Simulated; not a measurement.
Steps of a relaxation of C3H7CdFO, SMILES `CC(C)[O][Cd][F]` with RKS PBE0-D4/def2-TZVP.

```sh
$ dft run in.yaml --threads 4 --pin off --events-out ev --progress --plain --max-ram 11315MiB
```

```yaml
crystal:
  periodic: [false, false, false]
  atoms:
    - {symbol: C, position_ang: [-0.790710, -0.318396, 0.865755]}
    - {symbol: C, position_ang: [0.491706, 0.024954, 0.101942]}
    - {symbol: C, position_ang: [1.270964, -1.233028, -0.290152]}
    - {symbol: O, position_ang: [0.235984, 0.733684, -1.102203]}
    - {symbol: Cd, position_ang: [-1.054523, 2.241545, -1.094689]}
    - {symbol: F, position_ang: [-2.292380, 3.730102, -1.246796]}
    - {symbol: H, position_ang: [-0.585033, -0.881668, 1.799230]}
    - {symbol: H, position_ang: [-1.466418, -0.928215, 0.230139]}
    - {symbol: H, position_ang: [-1.334991, 0.609162, 1.159510]}
    - {symbol: H, position_ang: [1.142629, 0.634185, 0.782442]}
    - {symbol: H, position_ang: [0.647979, -1.879199, -0.942018]}
    - {symbol: H, position_ang: [1.572501, -1.813695, 0.605209]}
    - {symbol: H, position_ang: [2.182591, -0.954131, -0.853369]}
basis:
  gaussian: {orbitals: def2-TZVP}
hamiltonian: {xc: pbe0, dispersion: d4}
relax: {f_tol: 0.005, max_steps: 150}
```

Positions (Å) and forces (eV/Å) along the path, 8 of 8 steps:

```xyz
13
step=1 energy=-12549.2368 eV
C    -0.791   -0.318    0.866   -0.181   -0.041    0.007
C     0.492    0.025    0.102    0.181    0.082    0.057
C     1.271   -1.233   -0.290    0.062   -0.138   -0.068
O     0.236    0.734   -1.102   -0.205    0.099    0.473
Cd   -1.055    2.242   -1.095    0.155   -0.199   -0.028
F    -2.292    3.730   -1.247    0.120   -0.139    0.021
H    -0.585   -0.882    1.799   -0.068    0.277   -0.461
H    -1.466   -0.928    0.230    0.327    0.285    0.295
H    -1.335    0.609    1.160    0.251   -0.419   -0.107
H     1.143    0.634    0.782   -0.333   -0.269   -0.382
H     0.648   -1.879   -0.942    0.286    0.307    0.320
H     1.573   -1.814    0.605   -0.151    0.277   -0.408
H     2.183   -0.954   -0.853   -0.442   -0.122    0.281
13
step=2 energy=-12549.2810 eV
C    -0.785   -0.315    0.856   -0.039    0.001    0.030
C     0.492    0.027    0.101    0.026    0.000   -0.020
C     1.262   -1.227   -0.285    0.023   -0.015   -0.008
O     0.234    0.734   -1.094   -0.041    0.028    0.165
Cd   -1.049    2.222   -1.088    0.030   -0.030   -0.034
F    -2.281    3.707   -1.236    0.037   -0.045    0.009
H    -0.576   -0.881    1.773   -0.029    0.073   -0.124
H    -1.455   -0.914    0.224    0.104    0.084    0.080
H    -1.321    0.600    1.160    0.077   -0.129   -0.031
H     1.134    0.634    0.770   -0.104   -0.095   -0.120
H     0.643   -1.867   -0.928    0.079    0.091    0.092
H     1.556   -1.800    0.604   -0.042    0.078   -0.116
H     2.166   -0.955   -0.841   -0.121   -0.041    0.077
13
step=3 energy=-12549.2852 eV
C    -0.782   -0.317    0.857   -0.002    0.011   -0.004
C     0.490    0.027    0.101    0.012    0.006    0.000
C     1.259   -1.224   -0.284   -0.012    0.010   -0.008
O     0.233    0.738   -1.088   -0.009   -0.005    0.029
Cd   -1.047    2.221   -1.096    0.004   -0.007   -0.003
F    -2.278    3.702   -1.242    0.000    0.000   -0.004
H    -0.572   -0.889    1.765    0.005   -0.007   -0.001
H    -1.450   -0.906    0.224   -0.012   -0.009   -0.006
H    -1.312    0.592    1.171    0.002    0.002   -0.001
H     1.130    0.629    0.766    0.009    0.014    0.006
H     0.642   -1.859   -0.924   -0.005   -0.013   -0.009
H     1.550   -1.794    0.601    0.000   -0.003    0.008
H     2.159   -0.954   -0.837    0.007    0.001   -0.006
13
step=4 energy=-12549.2854 eV
C    -0.781   -0.317    0.858    0.000    0.004    0.007
C     0.491    0.027    0.103   -0.006   -0.005   -0.012
C     1.258   -1.223   -0.285    0.001    0.002    0.001
O     0.233    0.739   -1.084    0.001    0.006    0.007
Cd   -1.048    2.220   -1.097    0.000   -0.001    0.001
F    -2.279    3.701   -1.247   -0.001    0.000   -0.005
H    -0.572   -0.893    1.763    0.000   -0.005    0.003
H    -1.451   -0.903    0.223    0.000   -0.001   -0.003
H    -1.310    0.592    1.175    0.000    0.002    0.001
H     1.132    0.629    0.769    0.002    0.001    0.002
H     0.640   -1.858   -0.925   -0.002   -0.001   -0.001
H     1.549   -1.794    0.600    0.002   -0.004    0.003
H     2.159   -0.954   -0.838    0.003    0.000   -0.003
13
step=5 energy=-12549.2856 eV
C    -0.779   -0.314    0.861   -0.005    0.002   -0.002
C     0.496    0.028    0.110    0.005    0.007   -0.006
C     1.255   -1.224   -0.289    0.000   -0.005    0.005
O     0.248    0.752   -1.072   -0.009    0.002    0.006
Cd   -1.049    2.218   -1.096   -0.005    0.008    0.000
F    -2.294    3.686   -1.266    0.003   -0.005   -0.001
H    -0.573   -0.896    1.763   -0.001    0.000    0.000
H    -1.451   -0.893    0.222    0.002    0.001   -0.003
H    -1.304    0.596    1.182    0.004    0.000    0.002
H     1.140    0.620    0.782    0.001   -0.001    0.001
H     0.632   -1.849   -0.934    0.001   -0.006    0.002
H     1.543   -1.804    0.592    0.000   -0.004   -0.004
H     2.157   -0.956   -0.840    0.004    0.000    0.001
13
step=6 energy=-12549.2856 eV
C    -0.777   -0.311    0.862   -0.003   -0.004    0.002
C     0.500    0.029    0.114   -0.003    0.006   -0.001
C     1.253   -1.225   -0.290    0.000    0.000   -0.002
O     0.254    0.760   -1.064    0.003   -0.001   -0.001
Cd   -1.052    2.218   -1.095   -0.002    0.000    0.000
F    -2.306    3.676   -1.277    0.002   -0.002    0.001
H    -0.575   -0.901    1.759   -0.004    0.001   -0.001
H    -1.453   -0.882    0.218    0.004    0.003    0.000
H    -1.296    0.600    1.190    0.002   -0.001    0.002
H     1.145    0.616    0.788    0.000   -0.003   -0.003
H     0.629   -1.846   -0.938    0.002    0.000    0.002
H     1.540   -1.811    0.588   -0.001    0.002   -0.001
H     2.157   -0.958   -0.840    0.000   -0.001    0.001
13
step=7 energy=-12549.2857 eV
C    -0.777   -0.308    0.862    0.000   -0.001    0.001
C     0.502    0.030    0.115    0.001   -0.001   -0.001
C     1.253   -1.226   -0.290    0.000   -0.001    0.000
O     0.259    0.763   -1.062    0.002    0.000   -0.001
Cd   -1.053    2.216   -1.094   -0.001    0.001    0.000
F    -2.312    3.669   -1.279    0.000   -0.001    0.001
H    -0.578   -0.904    1.757   -0.002    0.002   -0.002
H    -1.454   -0.874    0.215    0.002    0.001    0.001
H    -1.291    0.604    1.193    0.000   -0.001    0.001
H     1.149    0.613    0.791   -0.001    0.000   -0.002
H     0.627   -1.844   -0.939    0.001    0.001    0.001
H     1.537   -1.813    0.587    0.000    0.001    0.000
H     2.157   -0.960   -0.840   -0.002    0.000    0.001
13
step=8 energy=-12549.2857 eV
C    -0.776   -0.305    0.861    0.000    0.001   -0.001
C     0.504    0.030    0.115    0.000   -0.001    0.002
C     1.252   -1.227   -0.290   -0.001    0.000    0.001
O     0.265    0.766   -1.061    0.001    0.001   -0.001
Cd   -1.053    2.213   -1.094    0.000    0.000    0.000
F    -2.319    3.661   -1.277    0.001   -0.001    0.000
H    -0.580   -0.904    1.754    0.000    0.000    0.000
H    -1.455   -0.866    0.211    0.000    0.000    0.000
H    -1.288    0.607    1.195    0.000   -0.001    0.000
H     1.152    0.611    0.793    0.000    0.000    0.000
H     0.626   -1.844   -0.939    0.000    0.000    0.000
H     1.535   -1.815    0.587    0.000    0.001   -0.001
H     2.158   -0.963   -0.839    0.000    0.000    0.000
```

Hardware: 4 threads of an Intel Xeon Platinum 8488C on a shared host. Wall time 32 s, peak host memory 0.73 GiB.
